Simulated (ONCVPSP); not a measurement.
## Plane-wave convergence, ONCV potential for scandium

```json
{
  "Element": "Sc (Z = 21)",
  "Generator": "ONCVPSP 4.0.1",
  "Type": "optimised norm-conserving Vanderbilt (ONCV)",
  "Functional": "PW91",
  "Relativity": "scalar-relativistic",
  "Frozen core": "[Ar]",
  "Valence charge": "3",
  "Reference configuration": "3d1 4s2",
  "Partial waves": "4s: rc 2.30 bohr, ncon 3, nbas 6, qcut 2.9 1/bohr, 2 projectors, debl 1 Ha; p scattering state at 0.21 Ha: rc 2.80 bohr, ncon 4, nbas 8, qcut 3.5 1/bohr, 2 projectors, debl 1.7 Ha; 3d: rc 2.80 bohr, ncon 4, nbas 9, qcut 5.3 1/bohr, 3 projectors, debl 3.2 Ha; f scattering state at 0.25 Ha: rc 2.30 bohr, ncon 3, nbas 8, qcut 5.4 1/bohr, 2 projectors, debl 2.5 Ha",
  "Local potential": "polynomial inside 1.65 bohr (lpopt 5, dvloc0 3 Ha)",
  "Core correction": "Teter function, fcfact 2.5, rcfact 1.15"
}
```

In the p channel the program set the typed energies aside and used 0.050, 1.750 Ha.

Problem. For each optimised wave give the share of its norm inside rc, the residual kinetic energy above qcut (Ha) and the cutoffs (Ha) for errors of 10, 1, 0.1 and 0.01 mHa per electron.

Solution.

```tsv
wave	norm inside rc	residual KE	10 mHa	1 mHa	0.1 mHa	0.01 mHa
4s	0.128	2.7e-04	1.2	2.3	11.2	30.4
s projector 2	0.232	3.9e-03	3.7	7.5	30.8	38.2
p projector 1	0.267	8.7e-05	0.9	2.3	5.9	24.4
p projector 2	0.184	1.6e-02	7.6	32.0	37.7	53.6
3d	0.830	8.7e-06	9.1	11.0	12.6	14.7
d projector 2	0.167	1.7e-03	12.4	15.6	47.1	59.3
d projector 3	0.170	9.8e-02	38.4	61.1	74.1	105.7
f projector 1	0.006	4.3e-08	0.9	2.3	5.8	9.1
f projector 2	0.213	7.6e-04	11.1	14.2	35.2	71.6
```

The occupied waves need 11 Ha and 13 Ha for 1 and 0.1 mHa. Rows with under 1 % of the norm inside rc give no meaningful cutoff. The cutoffs count occupied waves only; projector 3 of the d channel, the hardest unoccupied one, needs 61 Ha at the loose tolerance. Note: ghosts flagged at negative energy: s at -86.2 eV; GHOST(+) flagged for p at 75.6 eV. A true bound ghost makes a file unfit for plane-wave use.

Cost: the ONCVPSP run behind this took 3.7 s on one thread (processor not recorded).
